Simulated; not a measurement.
System: C2H3B, charge 0, singlet. C2H3B (SMILES BC#C).
B3LYP-D3(BJ)/def2-TZVP minimum from the program:
```xyz
6

B     -1.1930    -0.0411    -0.7163
C      0.0924     0.0032     0.0555
C      1.1290     0.0389     0.6778
H      2.0405     0.0703     1.2251
H     -1.9423     0.8818    -0.6750
H     -1.4612    -0.9990    -1.3685
```

Hartree-Fock and CCSD(T) correlation energies in hartree. Radicals and triplets start from unrestricted determinants; spin-orbit coupling is neglected. Cores are frozen in correlated methods. No relativity.

```json
[
 {"basis": "cc-pVTZ", "X": "3", "E(HF)": "-102.12497", "E(corr, CCSD(T))": "-0.44261"},
 {"basis": "cc-pVQZ", "X": "4", "E(HF)": "-102.13150", "E(corr, CCSD(T))": "-0.46409"},
 {"basis": "cc-pV5Z", "X": "5", "E(HF)": "-102.13288", "E(corr, CCSD(T))": "withheld"}
]
```

Question: Fit E(corr) = E∞ + A/X³ to X = 3 and 4, predict X = 5, and compare with the run.

Answer: A = (-0.44261 - (-0.46409))/(1/27 - 1/64) = 1.0032; E∞ = -0.46409 - A/64 = -0.47976; at X = 5, E∞ + A/125 = -0.47174. The run gave -0.47071, 1.03 mEh above the prediction. The same form on X = 4 and 5 gives E∞ = -0.47766, 2.11 mEh above the first estimate.
